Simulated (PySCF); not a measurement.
# A survey of ¹⁷O NMR shifts

Theory: shieldings: GIAO PBE0/pcSseg-1, coordinates at the GFN2-xTB level, in PySCF (one averaged value for each set of equivalent atoms, non-relativistic, no solvent model, one conformer).

Shieldings were converted by a linear fit to measured shifts: ¹⁷O (scatter 10.7 ppm rms, 12.2 ppm with the 3 outliers that the fit left out vs liquid water, solution or neat liquid). A few per cent of atoms miss by over 2 rms, more outside the fitted compound classes.

Give the ¹⁷O shifts of `Cc1oc(Cl)cp1`, `CC(C)[C@@H](F)S(=O)(=O)Cl`, `C[C@](F)(CF)S(=O)(=O)Cl`, `CC(=O)c1csc(S(=O)(=O)Cl)c1`, `FC(F)Oc1cnc[nH]1`.

## Answers


```json
{"compound": "Cc1oc(Cl)cp1", "environment": "aromatic ring oxygen", "δ (ppm)": "294.2"}
{"compound": "[CH3:1][CH:2]([CH3:3])[C@@H:4]([F:5])[S:6](=[O:7])(=[O:8])[Cl:9]", "environment": "O8: S=O oxygen", "δ (ppm)": "248.8"}
{"compound": "[CH3:1][CH:2]([CH3:3])[C@@H:4]([F:5])[S:6](=[O:7])(=[O:8])[Cl:9]", "environment": "O7: S=O oxygen", "δ (ppm)": "220.6"}
{"compound": "[CH3:1][C@:2]([F:3])([CH2:4][F:5])[S:6](=[O:7])(=[O:8])[Cl:9]", "environment": "O7: S=O oxygen", "δ (ppm)": "236.8"}
{"compound": "[CH3:1][C@:2]([F:3])([CH2:4][F:5])[S:6](=[O:7])(=[O:8])[Cl:9]", "environment": "O8: S=O oxygen", "δ (ppm)": "214.9"}
{"compound": "[CH3:1][C:2](=[O:3])[c:4]1[cH:5][s:6][c:7]([S:8](=[O:9])(=[O:10])[Cl:11])[cH:12]1", "environment": "O3: ketone oxygen", "δ (ppm)": "546.8"}
{"compound": "[CH3:1][C:2](=[O:3])[c:4]1[cH:5][s:6][c:7]([S:8](=[O:9])(=[O:10])[Cl:11])[cH:12]1", "environment": "O9/10: S=O oxygen (×2)", "δ (ppm)": "235.1"}
{"compound": "FC(F)Oc1cnc[nH]1", "environment": "ether oxygen", "δ (ppm)": "101.7"}
```

Time and hardware: 5 timed runs behind this (PBE0/pcSseg-1 NMR shielding; inputs of 11 to 17 atoms) needed 22 s to 3.7 min of wall time each (median 38 s), on one thread of Arm Neoverse N1 or Arm Neoverse V1 (where recorded). Some hosts were shared, so the times are rough.
